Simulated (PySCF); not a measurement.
# Finite-field polarisability of P⁻ (phosphorus, charge -1)

[Ne] 3s2 3p4, high-spin 3P determinant. Calculation: PySCF 2.14, in aug-cc-pV(D+d)Z; the non-relativistic Hamiltonian (point nucleus). Frozen: [Ne]. Energy changes in a uniform field (μhartree):

| axis | F (au) | HF | MP2 | CCSD | CCSD(T) |
| --- | --- | --- | --- | --- | --- |
| x | 0.0022 | -100.400 | -102.960 | -104.078 | -105.131 |
| x | 0.0044 | -401.863 | -412.120 | -416.609 | -420.827 |
| y | 0.0016 | -95.736 | -101.019 | -105.730 | -107.522 |
| y | 0.0032 | -383.362 | -404.002 | -423.088 | -430.143 |

By symmetry the remaining axis equals x.

Derive α along x at CCSD(T) from the two fields.

With ΔE = −αF²/2 − γF⁴/24, α = −(16 ΔE(F) − ΔE(2F))/(6F²) = 43.43 bohr³.

And the mean polarisability at each level?

The components xx, yy, zz at CCSD(T) are 43.43, 84.00, 43.43, the third axis being equal by symmetry to one of the two computed. Means: HF 52.57, MP2 54.67, CCSD 56.19, CCSD(T) 56.95 bohr³.

The polarisability of an anion needs two sets of diffuse s and p functions; this basis lacks them, so these values show the method and not the converged property.
